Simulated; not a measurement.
Pa2+, 89 electrons, occupied as [Rn] 5f2 6d1. All-electron calculation, scalar-relativistic Kohn-Sham, exchange-only r2SCAN, spin-polarised, spherical densities, finite nucleus; open shells are filled with parallel spins first (spin-orbit coupling, left out, can overturn this in heavy ions); meta-GGA in the generalised Kohn-Sham scheme; Fermi nuclear charge, rms radius 5.6995 fm. Program: a radial shooting solver on a logarithmic mesh with Libxc functionals.

Unscreened Slater integrals over Kohn-Sham orbitals (eV). They are taken over the spin-up orbitals.

integral    value
F0(6d,6d)  8.7427
F2(6d,6d)  4.6329
F4(6d,6d)  3.0854
F0(6d,5f)  10.516
F2(6d,5f)  3.8766
F4(6d,5f)  2.1859
G1(6d,5f)  2.7972
G3(6d,5f)  1.9917
G5(6d,5f)  1.4720
F0(6d,6p)  10.214
F2(6d,6p)  4.8040
G1(6d,6p)  5.1456
G3(6d,6p)  3.2344
F0(6d,6s)  10.634
G2(6d,6s)  2.5476
F0(5f,5f)  16.054
F2(5f,5f)  7.7599
F4(5f,5f)  4.9788
F6(5f,5f)  3.6222
F0(5f,6p)  14.165
F2(5f,6p)  6.6519
G2(5f,6p)  4.9967
G4(5f,6p)  3.5842
F0(5f,6s)  15.937
G3(5f,6s)  5.3928
F0(6p,6p)  13.205
F2(6p,6p)  7.2362
F0(6p,6s)  14.359
G1(6p,6s)  9.0457
F0(6s,6s)  16.044

Derived for the open shells (J is the average intra-shell exchange parameter used in DFT+U). 5f: F4/F2 = 0.642, F6/F2 = 0.467, J = (286 F2 + 195 F4 + 250 F6)/6435 = 0.6365 eV. 6d: Racah B = F2/49 - 5 F4/441 = 0.05957 eV, C = 35 F4/441 = 0.2449 eV, C/B = 4.11, F4/F2 = 0.666, J = (F2 + F4)/14 = 0.5513 eV.

The calculation behind this took 0.38 s of wall time on one thread (processor not recorded).
